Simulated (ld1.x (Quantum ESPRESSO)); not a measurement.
Cutoff test, americium, TM

| Quantity | Value |
| --- | --- |
| Element | americium (Am) |
| Generator | ld1.x (Quantum ESPRESSO) 7.5 |
| Type | norm-conserving Troullier–Martins (Kleinman–Bylander form) |
| Functional | PBEsol |
| Relativity | scalar-relativistic |
| Frozen core | [Rn] |
| Valence charge | 9 |
| Reference configuration | 5f7 6d0 7s0 7p0 (charge +2) |
| Partial waves | 7s (bound, empty): rc 2.40 bohr; 7p (bound, empty): rc 4.20 bohr; 6d (bound, empty): rc 2.25 bohr; 5f (bound): rc 1.25 bohr |
| Local potential | all-electron potential smoothed inside 2.15 bohr (lloc = -1) |
| Core correction | none |

The pseudo-atom Hamiltonian at the reference potential is diagonalised in spherical Bessel functions j_l(qr) that vanish at 20 bohr, with q² up to the cutoff. All-electron valence levels (Ry): 7s -1.0771, 7p -0.7067, 6d -0.9637, 5f -1.1812.

How do the lowest levels (Ry) of each channel move with the cutoff, and are there ghosts?

```json
{"cutoff (Ry)": "8", "s #1": "-2.8213", "s #2": "-1.0158", "s #3": "-0.4301", "p #1": "-1.7372", "p #2": "-0.7066", "p #3": "-0.3249", "d #1": "-0.9546", "d #2": "-0.3693", "f #1": "-0.3167", "Σ f·Δε (mRy)": "6051.4"}
{"cutoff (Ry)": "15", "s #1": "-3.7330", "s #2": "-1.0746", "s #3": "-0.4394", "p #1": "-2.4558", "p #2": "-0.7067", "p #3": "-0.3257", "d #1": "-0.9629", "d #2": "-0.3719", "f #1": "-0.3256", "Σ f·Δε (mRy)": "5988.6"}
{"cutoff (Ry)": "30", "s #1": "-3.8112", "s #2": "-1.0754", "s #3": "-0.4399", "p #1": "-2.5557", "p #2": "-0.7067", "p #3": "-0.3258", "d #1": "-0.9637", "d #2": "-0.3720", "f #1": "-0.3431", "Σ f·Δε (mRy)": "5866.1"}
{"cutoff (Ry)": "45", "s #1": "-3.8175", "s #2": "-1.0766", "s #3": "-0.4402", "p #1": "-2.5568", "p #2": "-0.7067", "p #3": "-0.3258", "d #1": "-0.9637", "d #2": "-0.3720", "f #1": "-0.4314", "Σ f·Δε (mRy)": "5248.1"}
{"cutoff (Ry)": "60", "s #1": "-3.8182", "s #2": "-1.0770", "s #3": "-0.4403", "p #1": "-2.5568", "p #2": "-0.7067", "p #3": "-0.3258", "d #1": "-0.9637", "d #2": "-0.3720", "f #1": "-0.6879", "Σ f·Δε (mRy)": "3452.7"}
{"cutoff (Ry)": "90", "s #1": "-3.8185", "s #2": "-1.0771", "s #3": "-0.4404", "p #1": "-2.5568", "p #2": "-0.7067", "p #3": "-0.3258", "d #1": "-0.9637", "d #2": "-0.3720", "f #1": "-1.0916", "Σ f·Δε (mRy)": "626.7"}
{"cutoff (Ry)": "140", "s #1": "-3.8185", "s #2": "-1.0771", "s #3": "-0.4404", "p #1": "-2.5568", "p #2": "-0.7067", "p #3": "-0.3258", "d #1": "-0.9637", "d #2": "-0.3720", "f #1": "-1.1800", "Σ f·Δε (mRy)": "7.9"}
{"cutoff (Ry)": "200", "s #1": "-3.8186", "s #2": "-1.0771", "s #3": "-0.4404", "p #1": "-2.5568", "p #2": "-0.7067", "p #3": "-0.3258", "d #1": "-0.9637", "d #2": "-0.3720", "f #1": "-1.1811", "Σ f·Δε (mRy)": "0.4"}
{"cutoff (Ry)": "400", "s #1": "-3.8186", "s #2": "-1.0771", "s #3": "-0.4404", "p #1": "-2.5568", "p #2": "-0.7067", "p #3": "-0.3258", "d #1": "-0.9637", "d #2": "-0.3720", "f #1": "-1.1811", "Σ f·Δε (mRy)": "0.0"}
```

Result: ghost states, extra bound levels that the all-electron valence spectrum of the same l lacks: s at -52.0 eV, p at -34.8 eV (a true bound ghost makes a file unfit for plane-wave use); 10 mRy is reached at 140 Ry and 1 mRy at 160 Ry.

Its largest configuration-test error is -2561 meV.

Time and hardware: the run behind this took 7.1 s of wall time on one thread (processor not recorded).
